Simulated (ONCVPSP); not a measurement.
## actinium, ONCV: configuration errors across variants

* Element: actinium (Ac)
* Generator: ONCVPSP 4.0.1
* Type: optimised norm-conserving Vanderbilt (ONCV)
* Functional: PBE
* Relativity: scalar-relativistic
* Frozen core: [Xe] 4f14 5d10
* Valence charge: 11
* Reference configuration: 6s2 6p6 6d1 7s1.5 7p0.5
* Partial waves: 6s+7s: rc 3.00 bohr, ncon 4, nbas 7, qcut 4.4 1/bohr, 2 projectors; 6p+7p: rc 2.80 bohr, ncon 4, nbas 9, qcut 5.6 1/bohr, 2 projectors; 6d: rc 4.00 bohr, ncon 3, nbas 8, qcut 4 1/bohr, 3 projectors, debl 2.4 Ha; f scattering state at 0.05 Ha: rc 3.60 bohr, ncon 3, nbas 8, qcut 3.5 1/bohr, 2 projectors, debl 0.4 Ha
* Local potential: polynomial inside 2.20 bohr (lpopt 4, dvloc0 -1 Ha)
* Core correction: Teter function, fcfact 2.5, rcfact 1.75

In the f channel the program set the typed energies aside and used -0.021, 0.379 Ha.

All-electron excitation energies from the reference (eV): (1) 6s2 6p6 6d1 7s2 7p0 -1.400; (2) 6s2 6p6 6d1 7s1 7p0 4.860; (3) 6s2 6p6 6d1 7s0 7p0 16.109; (4) 6s2 6p6 6d1 7s1 7p1 1.440.

Errors AE − PS in meV (a dash: test not solved or not reliable):

| change | (1) | (2) | (3) | (4) | bound ghosts | GHOST(+) flags above zero |
| --- | --- | --- | --- | --- | --- | --- |
| base | -1.0 | -4.2 | -44 | -1.6 | none | none |
| local potential polynomial inside 2.20 bohr (lpopt 4, dvloc0 -2 Ha) | -1.0 | -4.2 | -44 | -1.6 | none | s |
| local potential polynomial inside 2.20 bohr (lpopt 4, dvloc0 -0.5 Ha) | -1.0 | -4.2 | -44 | -1.6 | none | none |
| local potential polynomial inside 2.20 bohr (lpopt 4, dvloc0 2.5 Ha) | -1.0 | -3.5 | -39 | -1.6 | none | d |
| local potential polynomial inside 2.20 bohr (lpopt 4, dvloc0 4 Ha) | -1.0 | -4.2 | -44 | -1.6 | none | none |
| local potential polynomial inside 2.20 bohr (lpopt 4, dvloc0 5.5 Ha) | -1.0 | -4.3 | -44 | -1.6 | none | none |
| local potential polynomial inside 2.20 bohr (lpopt 4, dvloc0 7.5 Ha) | -1.0 | -4.3 | -44 | -1.6 | none | none |
| local potential polynomial inside 2.20 bohr (lpopt 4, dvloc0 9 Ha) | -1.0 | -4.2 | -45 | -1.7 | none | s, d |

(1) Give the same row for: local potential polynomial inside 2.20 bohr (lpopt 4, dvloc0 0.5 Ha).

Answers

(1) -1.0, -4.3, -44, -1.6; bound ghosts: none; GHOST(+) flags above zero: s.

Run times: 9 timed runs behind this needed 6.5 to 7.1 s of wall time each (median 6.9 s), on one thread (processor not recorded).
